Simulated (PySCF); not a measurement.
# Electron correlation in Am⁵³⁺ (americium, charge +53)

[Kr] 4d6, high-spin 5D determinant. Computed with PySCF 2.14 in an even-tempered Gaussian basis (18 s from 7.4 bohr⁻², ratio 2.5; 14 p from 9.7 bohr⁻², ratio 2.5; 8 d from 9.7 bohr⁻², ratio 2.5; 4 f from 43 bohr⁻², ratio 2.7; 3 g from 65 bohr⁻², ratio 2.7), with the spin-free X2C one-electron Hamiltonian (Gaussian nucleus). Frozen: [Ar] 3d10; 14 electrons correlated; the 36 highest virtual orbitals of each spin left out.

```json
{"level": "CCSD", "correlation energy (mhartree)": "-313.28"}
{"level": "(T)", "correlation energy (mhartree)": "-0.54"}
{"level": "CCSD(T)", "correlation energy (mhartree)": "-313.82"}
```

Diagnostics: T1 = 0.00024, D1 = 0.0006, largest double amplitude 0.015.

Spin-orbit coupling is strong in this species (close to jj coupling), so the high-spin LS determinant is a model state, not a physical level.

Cost of the coupled-cluster step: 70 s of wall time on 1 thread of AMD EPYC 9R45 96-Core Processor (shared host), for 14 correlated electrons.

Iterations:

```
CC2 = 0
CCSD nocc = (np.int64(9), np.int64(5)), nmo = (105, 105)
frozen orbitals [[0, 1, 2, 3, 4, 5, 6, 7, 8, 9, 10, 11, 12, 13, 119, 120, 121, 122, 123, 124, 125, 126, 127, 128, 129, 130, 131, 132, 133, 134, 135, 136, 137, 138, 139, 140, 141, 142, 143, 144, 145, 146, 147, 148, 149, 150, 151, 152, 153, 154], [0, 1, 2, 3, 4, 5, 6, 7, 8, 9, 10, 11, 12, 13, 119, 120, 121, 122, 123, 124, 125, 126, 127, 128, 129, 130, 131, 132, 133, 134, 135, 136, 137, 138, 139, 140, 141, 142, 143, 144, 145, 146, 147, 148, 149, 150, 151, 152, 153, 154]]
max_cycle = 100
direct = 0
conv_tol = 1e-08
conv_tol_normt = 1e-06
diis_space = 8
diis_start_cycle = 0
Init t2, MP2 energy = -0.305697838230393
Init E_corr(UCCSD) = -0.305697838230671
cycle = 1  E_corr(UCCSD) = -0.312493799178325  dE = -0.00679596095  norm(t1,t2) = 0.00361074
cycle = 2  E_corr(UCCSD) = -0.313217107442548  dE = -0.000723308264  norm(t1,t2) = 0.000359691
cycle = 3  E_corr(UCCSD) = -0.313282541294712  dE = -6.54338522e-05  norm(t1,t2) = 4.19944e-05
cycle = 4  E_corr(UCCSD) = -0.313282236798554  dE = 3.04496158e-07  norm(t1,t2) = 1.27648e-06
cycle = 5  E_corr(UCCSD) = -0.313282180763803  dE = 5.60347506e-08  norm(t1,t2) = 5.16757e-08
cycle = 6  E_corr(UCCSD) = -0.313282182066453  dE = -1.30264988e-09  norm(t1,t2) = 4.76188e-09
UCCSD converged
E(UCCSD) = -28332.22224286417  E_corr = -0.3132821820664533
UCCSD(T) correction = -0.000539220426378395
```

At this charge the one-electron X2C treatment keeps the bare 1/r₁₂, with no two-electron picture change or Breit term. The effect here is smaller than on the frozen 1s shell; and a scalar Hamiltonian misses the large spin-orbit splitting of the p shells.

Spin-orbit coupling is strong in this species, so the high-spin LS determinant is a model state.
